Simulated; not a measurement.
A geometry optimisation was started from the structure below. C2H7FSi2, drawn as C=[Si](F)C[SiH3].

```xyz
12

Si    -2.0295    -0.1950     0.1048
F      0.4885     1.3204     1.7685
C      2.5657     0.3353    -0.0076
Si     0.9521     0.4229     0.4176
C     -0.3262    -0.4749    -0.6080
H     -2.3336     1.2437     0.1011
H     -2.0751    -0.7039     1.4838
H     -3.0224    -0.9072    -0.7127
H      2.8669    -0.2409    -0.8755
H      3.3112     0.8545     0.5843
H     -0.1013    -1.5612    -0.6072
H     -0.2962    -0.0935    -1.6492
```
Charge 0, spin multiplicity 1.

Level of theory: PBE0/def2-TZVP, restricted.

After 8 energy evaluations the energy has fallen by 7.30 kcal/mol and the intended bonds are there. The end point (Cs): first-order saddle, 51i cm⁻¹. The lowest imaginary mode moves mainly H11, H12, H6, H7, H10. The symmetry of the start probably held the run here.
Displaced along the imaginary mode, the structure relaxes by a further 1.23 kcal/mol and now the bonds are those of the previous point (now against before: another conformation, C–Si–C–Si torsions 104° against 180°). The end point (C1): minimum.

Final geometry:
```xyz
12

Si    -1.9679     0.0650    -0.1057
F      0.9760    -0.2686     2.1152
C      2.3708     0.8311    -0.1362
Si     1.1045    -0.0506     0.5418
C     -0.3302    -0.8496    -0.2919
H     -1.8811     1.3826    -0.7845
H     -2.2719     0.2758     1.3325
H     -3.0620    -0.7317    -0.7204
H      2.4297     0.9494    -1.2117
H      3.1615     1.2850     0.4468
H     -0.4487    -1.8630     0.1058
H     -0.0930    -0.9330    -1.3571
```

Another start of this set, the four-membered ring 1-fluoro-1,3-disilacyclobutane (F[SiH]1C[SiH2]C1), ends 38.8 kcal/mol lower at this level (bonds 4 C–H, 4 C–Si, 1 F–Si, 3 H–Si; Cs; the distance rule also counts the short Si···Si contact across the ring). Bonds are judged by distance (1.2 times the sum of covalent radii, 1.32 for bridging hydrogen, 1.5 where pieces are held stiffly; atoms across a flat four-ring of two O, N, S or halogen bridges, and doubly bridged s-block atoms, are not joined).
